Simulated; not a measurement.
Species: Ba+. Configuration: [Xe] 6p1 (not the ground configuration). Method: scalar-relativistic Kohn-Sham, PBE, spin-polarised, spherical densities, point nucleus; open shells are filled with parallel spins first (spin-orbit coupling, left out, can overturn this in heavy ions); computed with a radial shooting solver on a logarithmic mesh with Libxc functionals.

Normalised radial functions P(r) = r R(r), r in bohr:

```
   r/bohr * 4d up, o 6p up (the largest magnitude, 1.23, reaches the edge; | marks zero, & curves that meet)
 0.003667                             &
  0.00501                             &
 0.006845                             &
 0.009351                             &
  0.01277                             &
  0.01745                             *o
  0.02384                             |&
  0.03257                             |&
   0.0445                             |o*
  0.06079                             |o   *
  0.08305                             |o      *
   0.1135                             o           *
    0.155                            o|              *
   0.2118                           o |             *
   0.2893                            o|    *
   0.3952                   *         |o
     0.54      *                      |  o
   0.7436  *                          |o
    1.016         *                o  |
    1.388                   *    o    |
    1.896                          &  |
     2.59                            *| o
    3.539                             *       o
    4.834                             *          o
    6.604                             *       o
    9.023                             *   o
    12.33                             *o
    16.84                             &
```

4d up: eigenvalue -96.494 eV, 1 radial node at r = 0.324 bohr, <r> = 0.800 bohr, 90 % of the charge inside 1.21 bohr. 6p up: eigenvalue -5.809 eV, 4 radial nodes at r = 0.111, 0.332, 0.839, 2.31 bohr, <r> = 5.33 bohr, 90 % of the charge inside 7.60 bohr.

The run behind this took 0.25 s of wall time on one thread (processor not recorded).
